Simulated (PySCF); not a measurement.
Isomers of C8H11 (doublet state), mass 107.086 u with the commonest isotopes. Theory: PBE0-D3(BJ)/def2-SVP geometry optimisation, gas phase in PySCF. One conformer each, none proved a minimum here; rigid rotors.

**Question.** Order these by rotational constant A, smallest first.
A. `[CH3:1][CH2:2][C:3]1=[CH:4][CH2:5][C:6]=[CH:7][CH2:8]1` (doublet state) with C1–C2–C3–C4 -112°
B. `[CH3:1][CH2:2][C:3]1=[CH:4][CH:5][CH:6]=[CH:7][CH2:8]1` (doublet state) with C1–C2–C3–C4 114°
C. `CC1=C[C@@H]2C[CH][C@H]1C2` [radical]
D. `[CH3:1][CH:2][C:3]1=[CH:4][CH2:5][CH:6]=[CH:7][CH2:8]1` (doublet state) with C1–C2–C3–C4 179°

**Answer.** C (3692 MHz), A (4096 MHz), B (4346 MHz), D (4454 MHz).

**Question.** Order these by out-of-plane moment Σ m c² = (Ia + Ib − Ic)/2, smallest first.
A. `[CH3:1][CH2:2][C:3]1=[CH:4][CH2:5][C:6]=[CH:7][CH2:8]1` (doublet state) with C1–C2–C3–C4 -112°
B. `[CH3:1][CH2:2][C:3]1=[C:4][CH2:5][CH:6]=[CH:7][CH2:8]1` (doublet state) with C1–C2–C3–C4 -3°
C. `[CH3:1][CH:2][C:3]1=[CH:4][CH2:5][CH:6]=[CH:7][CH2:8]1` (doublet state) with C1–C2–C3–C4 179°
D. `[CH3:1][CH2:2][C:3]1=[CH:4][CH:5][CH:6]=[CH:7][CH2:8]1` (doublet state) with C1–C2–C3–C4 114°
E. `CC1=C[C@@H]2C[CH][C@H]1C2` [radical]

**Answer.** C (4.65 u·Å²), B (6.27 u·Å²), D (17.27 u·Å²), A (19.45 u·Å²), E (59.63 u·Å²).

**Question.** Order these by rotational constant C, largest first.
A. `[CH3:1][CH2:2][C:3]1=[C:4][CH2:5][CH:6]=[CH:7][CH2:8]1` (doublet state) with C1–C2–C3–C4 -3°
B. `[CH3:1][CH2:2][C:3]1=[CH:4][CH:5][CH:6]=[CH:7][CH2:8]1` (doublet state) with C1–C2–C3–C4 114°
C. `CC1=C[C@@H]2C[CH][C@H]1C2` [radical]

**Answer.** C (1868 MHz), B (1161 MHz), A (1102 MHz).

| SMILES | point group | Ia (u·Å²) | Ib (u·Å²) | Ic (u·Å²) | κ | μa (D) | μb (D) | μc (D) |
| --- | --- | --- | --- | --- | --- | --- | --- | --- |
| CC1=C[C@@H]2C[CH][C@H]1C2 | C1 | 136.88 | 252.89 | 270.51 | -0.86 | 0.33 | 0.10 | 0.22 |
| CCC1=C[CH]C=CC1 | C1 | 116.28 | 353.62 | 435.35 | -0.83 | 0.66 | 0.41 | 0.07 |
| CCC1=[C]CC=CC1 | near Cs | 116.21 | 354.95 | 458.62 | -0.80 | 0.45 | 0.59 | 0.01 |
| CCC1=CC[C]=CC1 | C1 | 123.39 | 345.92 | 430.42 | -0.80 | 1.16 | 0.22 | 0.15 |
| C[CH]C1=CCC=CC1 | near Cs | 113.47 | 352.99 | 457.15 | -0.81 | 0.16 | 0.15 | 0.06 |

Time and hardware: 5 timed runs behind this (PBE0-D3(BJ)/def2-SVP geometry optimisation; inputs of 19 atoms) took 79 s to 5.9 min of wall time each (median 3 min), on one thread (processor not recorded).
